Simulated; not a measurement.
Excited configurations of Db I: one electron is placed in a higher orbital outside [Rn] 5f14 6d2 7s2. The ground configuration is [Rn] 5f14 6d3 7s2. Method: scalar-relativistic Kohn-Sham, PBEsol, spin-unpolarised, spherical densities, finite nucleus; Fermi nuclear charge, rms radius 5.96 fm (estimated from 0.836 A^(1/3) + 0.57 fm); computed with a radial shooting solver on a logarithmic mesh with Libxc functionals. Excitation = E - E(ground); binding = E(ion) - E, where the ion is the core of charge +1; n* = 1/sqrt(2 binding) in atomic units, and the quantum defect is n - n*.

outer orbital  excitation (eV)  binding (eV)  quantum defect  eigenvalue (eV)  <r> (bohr)
6f                       5.777         0.910           2.132           -0.425       17.20
7p                       2.394         4.293           5.220           -2.108       4.696
7d                       5.169         1.518           4.006           -0.714       10.97
7f                       6.055         0.632           2.360           -0.360       29.03

The Delta-SCF ionisation energy is 6.687 eV (NIST Atomic Spectra Database: 6.8 eV, theoretical). Self-interaction in the functional shifts the binding energies and quantum defects, so they are the method's values and not measured ones. Spin polarisation and multiplet splitting are left out, so open shells lie too high by an amount that depends on their filling. Spin-orbit splitting is averaged out at the scalar-relativistic level.

Beside tabulated values, note that spin-unpolarised runs miss the spin-polarisation part of the exchange energy of open shells, and scalar-relativistic runs lack spin-orbit coupling.

Cost: 6 timed runs behind this needed 0.26 to 0.32 s of wall time each (median 0.27 s), on one thread (processor not recorded).
